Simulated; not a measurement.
Reactions of H4SSi, SMILES `[SiH3]S`.

Calculated with an electronic-structure code (gas phase, PBE0-D4/def2-TZVP geometries, no zero-point term in ΔE). CCSD(T)/CBS adds triple-zeta CCSD(T) − MP2 to the extrapolated MP2 energy (def2 sets, frozen cores). This one scheme is used for every species, atoms too. Functionals use def2-TZVPP. Open shells (•) are unrestricted, without spin–orbit coupling. Spin–orbit coupling would lower the free atoms: a little for F. def2 core potentials past Kr. For Br, Ge, Sn outer-core shells are correlated without core-valence functions, so the limit isn't a true one: a few kJ/mol of doubt a bond, and 10 to 20 or more in all where bonds break to atoms. Scalar relativity is left out up to krypton. Each species was taken in one conformer, which may not be the lowest.

| reaction | CCSD(T)/CBS(def2) (kJ/mol) |
| --- | --- |
| `[SiH3]S` + `N#CO` → `N#CO[SiH3]` + H₂S | -37 |
| `[SiH3]S` + `C[Si](O)(O)Br` → `C[Si](O)(Br)O[SiH3]` + H₂S | -52 |
| `[SiH3]S` + `[Cl][SnH3]` → `[SiH3][SnH2][Cl]` + H₂S | 20 |
| `[SiH3]S` + `NC(O)(F)F` → `OC(F)(F)N[SiH3]` + H₂S | ? |
| `[SiH3]S` + `O[SiH2]F` → `F[SiH2]O[SiH3]` + H₂S | -49 |
| `[SiH3]S` + F• → `[SiH2]S`• + H–F | -197 |
| `[SiH3]S` + `C#[C][Ge]([F])([F])[F]` → `C#C[SiH2]S` + `[F][GeH]([F])[F]` | ? |
| `[SiH3]S` + `NB(O)O` → `NB(O)O[SiH3]` + H₂S | -37 |

**Question.** Fill in the missing values. (An estimate is asked.)

**Answer.** The calculation gave: `[SiH3]S` + `NC(O)(F)F` → `OC(F)(F)N[SiH3]` + H₂S: +7.1 kJ/mol; `[SiH3]S` + `C#[C][Ge]([F])([F])[F]` → `C#C[SiH2]S` + `[F][GeH]([F])[F]`: -24.9 kJ/mol.

Largest T1 diagnostic: 0.016, for `[SiH2]S`•.

Wall-clock times of runs on species here (2 to 13 atoms): PBE0-D4/def2-TZVPP single point (19 runs), 0.15 to 14 s each on 2 to 4 threads, plus one NVIDIA H100 GPU for one of the runs; PBE0-D4/def2-TZVP vibrational analysis (17 runs), 1.2 s to 2.7 min each on 2 to 4 threads, plus one NVIDIA H100 GPU for one of the runs. They ran on various AMD EPYC, Arm Neoverse and Intel Xeon processors (where recorded). Some hosts and some GPUs were shared with other jobs. The program was a development build.
